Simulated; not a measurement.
# Nudged elastic band run: CH₇AlSi₂

The input (input.yaml):

```yaml
crystal:
  periodic: [false, false, false]
  atoms:
    - { symbol: Si, position_ang: [-0.931157, 1.137803, 0.224439] }
    - { symbol: C, position_ang: [0.675886, 0.474776, -0.360355] }
    - { symbol: Al, position_ang: [0.456346, -0.840285, 1.210892] }
    - { symbol: Si, position_ang: [0.560185, -1.290331, -1.092809] }
    - { symbol: H, position_ang: [-2.185328, 1.130811, -0.611351] }
    - { symbol: H, position_ang: [-0.875002, 2.37455, 1.073763] }
    - { symbol: H, position_ang: [-1.29412, -0.06349, 1.235695] }
    - { symbol: H, position_ang: [1.443549, 1.201882, -0.68134] }
    - { symbol: H, position_ang: [0.841868, -0.866003, 2.755168] }
    - { symbol: H, position_ang: [1.894843, -1.7293, -1.631447] }
    - { symbol: H, position_ang: [-0.521771, -1.587414, -2.102055] }
basis:
  gaussian: { orbitals: def2-SVP }
hamiltonian:
  xc: pbe
neb:
  order_check: false
  images: 9
  f_tol: 0.03
  max_iterations: 60
  final_atoms:
    - { symbol: Si, position_ang: [-1.11638997, 1.07945948, 0.33013253] }
    - { symbol: C, position_ang: [0.20487103, 0.18912533, -0.6981759] }
    - { symbol: Al, position_ang: [1.08988515, -0.99615346, 0.88360649] }
    - { symbol: Si, position_ang: [0.07035018, -1.5193151, -1.32721974] }
    - { symbol: H, position_ang: [-1.84921454, 2.01126209, -0.60291929] }
    - { symbol: H, position_ang: [-0.51632775, 1.91659338, 1.43138456] }
    - { symbol: H, position_ang: [-2.09788613, 0.11176511, 0.92658291] }
    - { symbol: H, position_ang: [0.76076446, 0.94143121, -1.29753327] }
    - { symbol: H, position_ang: [0.1560765, -0.97616487, 2.17686966] }
    - { symbol: H, position_ang: [0.70545777, -1.50177917, -2.71868254] }
    - { symbol: H, position_ang: [2.65771229, -1.31322501, 0.91655458] }
  initial_path:
    images:
      - { positions_ang: [[-0.931157, 1.137803, 0.224439], [0.675886, 0.474776, -0.360355], [0.456346, -0.840285, 1.210892], [0.560185, -1.290331, -1.092809], [-2.185328, 1.130811, -0.611351], [-0.875002, 2.37455, 1.073763], [-1.29412, -0.06349, 1.235695], [1.443549, 1.201882, -0.68134], [0.841868, -0.866003, 2.755168], [1.894843, -1.7293, -1.631447], [-0.521771, -1.587414, -2.102055]] }
      - { positions_ang: [[-0.96998421, 1.14142873, 0.21547875], [0.63779267, 0.47693656, -0.34698865], [0.57976459, -0.852548, 1.15455534], [0.53009271, -1.24135894, -1.1408405], [-2.09648017, 1.28341056, -0.69070179], [-0.89902274, 2.33454461, 1.11440539], [-1.44713083, -0.02422813, 1.10835512], [1.41280093, 1.20615791, -0.67784124], [0.86711671, -0.99108784, 2.69577946], [1.81341514, -1.6688063, -1.7334836], [-0.36306581, -1.72145016, -1.67811827]] }
      - { positions_ang: [[-1.00881142, 1.14505446, 0.20651851], [0.59969935, 0.47909713, -0.33362231], [0.70318318, -0.864811, 1.09821867], [0.50000042, -1.19238687, -1.188872], [-2.00763234, 1.43601012, -0.77005258], [-0.92304347, 2.29453922, 1.15504777], [-1.60014166, 0.01503374, 0.98101524], [1.38205286, 1.21043382, -0.67434248], [0.89236542, -1.11617269, 2.63639093], [1.73198729, -1.60831259, -1.8355202], [-0.20436062, -1.85548633, -1.25418155]] }
      - { positions_ang: [[-1.04763863, 1.14868019, 0.19755826], [0.56160602, 0.48125769, -0.32025596], [0.82660177, -0.87707401, 1.04188201], [0.46990813, -1.14341481, -1.23690351], [-1.91878452, 1.58860968, -0.84940337], [-0.94706421, 2.25453382, 1.19569016], [-1.75315249, 0.0542956, 0.85367535], [1.35130479, 1.21470973, -0.67084372], [0.91761414, -1.24125753, 2.57700239], [1.65055943, -1.54781889, -1.9375568], [-0.04565543, -1.98952249, -0.83024482]] }
      - { positions_ang: [[-1.08646584, 1.15230593, 0.18859801], [0.52351269, 0.48341825, -0.30688961], [0.95002036, -0.88933701, 0.98554534], [0.43981584, -1.09444274, -1.28493501], [-1.82993669, 1.74120923, -0.92875417], [-0.97108494, 2.21452843, 1.23633254], [-1.90616333, 0.09355747, 0.72633547], [1.32055673, 1.21898565, -0.66734496], [0.94286285, -1.36634238, 2.51761386], [1.56913158, -1.48732518, -2.03959339], [0.11304975, -2.12355865, -0.40630809]] }
      - { positions_ang: [[-1.12529305, 1.15593166, 0.17963777], [0.48541936, 0.48557881, -0.29352326], [1.07343895, -0.90160001, 0.92920868], [0.40972355, -1.04547068, -1.33296651], [-1.74108886, 1.89380879, -1.00810496], [-0.99510568, 2.17452304, 1.27697493], [-2.05917416, 0.13281934, 0.59899559], [1.28980866, 1.22326156, -0.6638462], [0.96811156, -1.49142722, 2.45822532], [1.48770372, -1.42683148, -2.14162999], [0.27175494, -2.25759481, 0.01762864]] }
      - { positions_ang: [[-1.12351244, 1.14063722, 0.20973672], [0.4293097, 0.42628812, -0.37445379], [1.07672819, -0.9205107, 0.92008824], [0.34184888, -1.14023956, -1.33181716], [-1.762714, 1.91729945, -0.92706782], [-0.89935009, 2.12293711, 1.30785686], [-2.06691655, 0.12860849, 0.66451305], [1.18399982, 1.16689549, -0.79058361], [0.80570455, -1.38837475, 2.40195419], [1.33125453, -1.44182101, -2.2570405], [0.74894641, -2.06872085, 0.19741382]] }
      - { positions_ang: [[-1.12173182, 1.12534279, 0.23983567], [0.37320003, 0.36699742, -0.45538432], [1.08001743, -0.93942139, 0.9109678], [0.27397421, -1.23500845, -1.3306678], [-1.78433913, 1.94079011, -0.84603069], [-0.80359451, 2.07135117, 1.33873878], [-2.07465895, 0.12439765, 0.73003052], [1.07819098, 1.11052942, -0.91732103], [0.64329754, -1.28532228, 2.34568306], [1.17480534, -1.45681055, -2.37245101], [1.22613788, -1.87984689, 0.37719901]] }
      - { positions_ang: [[-1.1199512, 1.11004835, 0.26993463], [0.31709036, 0.30770673, -0.53631484], [1.08330667, -0.95833208, 0.90184737], [0.20609953, -1.32977733, -1.32951845], [-1.80596427, 1.96428077, -0.76499356], [-0.70783892, 2.01976524, 1.36962071], [-2.08240134, 0.1201868, 0.79554798], [0.97238214, 1.05416335, -1.04405844], [0.48089053, -1.18226981, 2.28941192], [1.01835615, -1.47180009, -2.48786152], [1.70332935, -1.69097293, 0.5569842]] }
      - { positions_ang: [[-1.11817058, 1.09475392, 0.30003358], [0.2609807, 0.24841603, -0.61724537], [1.08659591, -0.97724277, 0.89272693], [0.13822486, -1.42454622, -1.3283691], [-1.82758941, 1.98777143, -0.68395642], [-0.61208334, 1.96817931, 1.40050263], [-2.09014374, 0.11597596, 0.86106545], [0.8665733, 0.99779728, -1.17079586], [0.31848351, -1.07921734, 2.23314079], [0.86190696, -1.48678963, -2.60327203], [2.18052082, -1.50209897, 0.73676939]] }
      - { positions_ang: [[-1.11638997, 1.07945948, 0.33013253], [0.20487103, 0.18912533, -0.6981759], [1.08988515, -0.99615346, 0.88360649], [0.07035018, -1.5193151, -1.32721974], [-1.84921454, 2.01126209, -0.60291929], [-0.51632775, 1.91659338, 1.43138456], [-2.09788613, 0.11176511, 0.92658291], [0.76076446, 0.94143121, -1.29753327], [0.1560765, -0.97616487, 2.17686966], [0.70545777, -1.50177917, -2.71868254], [2.65771229, -1.31322501, 0.91655458]] }
```

Launched with:

```bash
$ dft run input.yaml --threads 2 --pin off --max-ram 3072MiB --backend cpu --events-out ev --progress --plain --runs-dir out
```

Output, in part (warnings, iteration lines, the closing report on the highest movable image, with atoms numbered from 0):

```
NEB end point (image 0): max|allowed force component| = 8.247e-3 eV/Å (the criterion of neb.relax_end_points is 1.000e-2)
NEB end point (image 10): max|allowed force component| = 1.172e-2 eV/Å (the criterion of neb.relax_end_points is 1.000e-2)
NEB iter   1: max|band force component| = 2.391e1 eV/Å  barrier→ = 6.7649 eV  barrier← = 6.0357 eV  Δτ_max = 0.2000 Å  (370 SCF iters)
NEB iter   2: max|band force component| = 8.524e0 eV/Å  barrier→ = 2.5249 eV  barrier← = 1.7957 eV  Δτ_max = 0.2000 Å  (295 SCF iters)
NEB iter   3: max|band force component| = 4.497e0 eV/Å  barrier→ = 1.3917 eV  barrier← = 0.6626 eV  Δτ_max = 0.1967 Å  (267 SCF iters)
NEB iter   4: max|band force component| = 1.842e0 eV/Å  barrier→ = 0.9555 eV  barrier← = 0.2263 eV  Δτ_max = 0.1986 Å  (260 SCF iters)
NEB iter   5: max|band force component| = 9.464e-1 eV/Å  barrier→ = 0.8655 eV  barrier← = 0.1363 eV  Δτ_max = 0.1990 Å  (261 SCF iters)
NEB iter   6: max|band force component| = 4.508e-1 eV/Å  barrier→ = 0.8437 eV  barrier← = 0.1145 eV  CI = image 8  Δτ_max = 0.1991 Å  (265 SCF iters)
NEB iter   7: max|band force component| = 2.907e-1 eV/Å  barrier→ = 0.8339 eV  barrier← = 0.1048 eV  CI = image 8  Δτ_max = 0.2000 Å  (263 SCF iters)
NEB iter   8: max|band force component| = 9.756e-1 eV/Å  barrier→ = 0.8289 eV  barrier← = 0.0997 eV  CI = image 8  Δτ_max = 0.1001 Å  (258 SCF iters)
NEB iter   9: max|band force component| = 2.356e-1 eV/Å  barrier→ = 0.8284 eV  barrier← = 0.0993 eV  CI = image 8  Δτ_max = 0.0751 Å  (259 SCF iters)
NEB iter  10: max|band force component| = 1.689e-1 eV/Å  barrier→ = 0.8280 eV  barrier← = 0.0988 eV  CI = image 8  Δτ_max = 0.2000 Å  (265 SCF iters)
NEB iter  11: max|band force component| = 3.154e-1 eV/Å  barrier→ = 0.8272 eV  barrier← = 0.0980 eV  CI = image 8  Δτ_max = 0.1011 Å  (263 SCF iters)
NEB iter  12: max|band force component| = 2.314e-1 eV/Å  barrier→ = 0.8271 eV  barrier← = 0.0979 eV  CI = image 8  Δτ_max = 0.0999 Å  (260 SCF iters)
NEB iter  13: max|band force component| = 1.980e-1 eV/Å  barrier→ = 0.8268 eV  barrier← = 0.0976 eV  CI = image 8  Δτ_max = 0.0837 Å  (250 SCF iters)
NEB iter  14: max|band force component| = 1.523e-1 eV/Å  barrier→ = 0.8266 eV  barrier← = 0.0974 eV  CI = image 8  Δτ_max = 0.0350 Å  (249 SCF iters)
NEB iter  15: max|band force component| = 4.817e-2 eV/Å  barrier→ = 0.8264 eV  barrier← = 0.0973 eV  CI = image 8  Δτ_max = 0.0280 Å  (224 SCF iters)
NEB iter  16: max|band force component| = 3.074e-2 eV/Å  barrier→ = 0.8264 eV  barrier← = 0.0972 eV  CI = image 8  Δτ_max = 0.0207 Å  (227 SCF iters)
NEB iter  17: max|band force component| = 2.210e-2 eV/Å  barrier→ = 0.8264 eV  barrier← = 0.0972 eV  CI = image 8  Δτ_max = 0.0000 Å  (494 SCF iters)
Total energy: -23479.47421326 eV, -862.8547623782 hartree
Atom 0 at    -1.212837     1.140122     0.225642 Å, force    -0.000549     0.000347     0.000623 eV/Å
Atom 1 at     0.268347     0.230454    -0.513161 Å, force     0.001654     0.001346     0.002753 eV/Å
Atom 2 at     0.994721    -1.021320     0.917564 Å, force     0.000247     0.001471    -0.000054 eV/Å
Atom 3 at    -0.034324    -1.320124    -1.531699 Å, force    -0.000641    -0.001361    -0.002554 eV/Å
Atom 4 at    -1.891587     2.005560    -0.804793 Å, force     0.000103    -0.000033     0.000006 eV/Å
Atom 5 at    -0.811792     2.027837     1.376427 Å, force    -0.000455     0.000020     0.000188 eV/Å
Atom 6 at    -2.212993     0.132574     0.734134 Å, force    -0.000037    -0.000198    -0.000167 eV/Å
Atom 7 at     1.078397     0.934628    -0.813098 Å, force    -0.000314    -0.000378    -0.000773 eV/Å
Atom 8 at     0.801374    -0.689669     2.464553 Å, force     0.000004     0.000122     0.000315 eV/Å
Atom 9 at     1.197370    -1.232904    -2.457486 Å, force     0.000134    -0.000568    -0.000536 eV/Å
Atom 10 at     1.888621    -2.264160     0.422518 Å, force    -0.000146    -0.000767     0.000200 eV/Å
Dipole moment:     0.213144     0.197644     0.059926 e Å
```

The run converged. The profile has 2 maxima (images 3, 8) with wells between them (image 5): this band takes more than one step, which may be the mechanism or a detour left from its start path. A vibrational analysis at the climbing image gives one clearly imaginary mode, 168i cm⁻¹: a first-order saddle point. The orbitals stay closed-shell, which can raise the energy where a bond breaks towards radicals; this wasn't checked here.

Final band (atoms are numbered from 1 in the order of the input):

| image | path coordinate (Å) | energy (kJ/mol) | Si4–H11 (Å) | Al3–H11 (Å) |
| --- | --- | --- | --- | --- |
| 0 | 0.00 | 0.0 | 1.51 | 3.53 |
| 1 | 1.13 | 19.2 | 1.51 | 3.51 |
| 2 | 2.26 | 24.3 | 1.51 | 3.43 |
| 3 | 3.40 | 57.0 | 1.49 | 2.88 |
| 4 | 4.53 | 52.8 | 1.62 | 2.01 |
| 5 | 5.66 | 6.2 | 1.67 | 1.87 |
| 6 | 6.79 | 38.6 | 1.73 | 1.75 |
| 7 | 7.92 | 64.7 | 1.92 | 1.68 |
| 8 | 9.05 | 79.7 | 2.90 | 1.61 |
| 9 | 9.96 | 74.6 | 3.15 | 1.60 |
| 10 | 10.86 | 70.4 | 3.43 | 1.60 |

Time of the run: 3.5 min on 2 threads of Intel(R) Xeon(R) Platinum 8488C (Sapphire Rapids) (shared host), peak memory 0.16 GiB.
